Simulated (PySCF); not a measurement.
C₂H₅Cl₂GeN, SMILES [Cl][GeH]([Cl])/[N]=C/C. Heavy atoms are numbered as in [CH3:1]/[CH:2]=[N:3]/[GeH:4]([Cl:5])[Cl:6]. Hydrogens are named by the atom that carries them.

The structure is a stationary point at TPSSh-D3(BJ)/def2-SVP. The structure was generated by enumeration; whether it is a known compound was not checked. One conformer was computed; it need not be the lowest.

Computed with PBE/def2-TZVP run with PySCF.

Atomic charges (e), one atom of each kind:

```json
[
 {"atom": "C1 (CH3)", "meta-Löwdin": "-0.36", "IAO": "-0.45"},
 {"atom": "C2 (CH)", "meta-Löwdin": "0.08", "IAO": "0.07"},
 {"atom": "N3", "meta-Löwdin": "-0.42", "IAO": "-0.48"},
 {"atom": "Ge4 (GeH)", "meta-Löwdin": "0.81", "IAO": "0.90"},
 {"atom": "Cl5", "meta-Löwdin": "-0.27", "IAO": "-0.28"},
 {"atom": "H on C1", "meta-Löwdin": "0.14", "IAO": "0.17"},
 {"atom": "H on C2", "meta-Löwdin": "0.08", "IAO": "0.10"},
 {"atom": "H on Ge4", "meta-Löwdin": "-0.06", "IAO": "-0.09"}
]
```
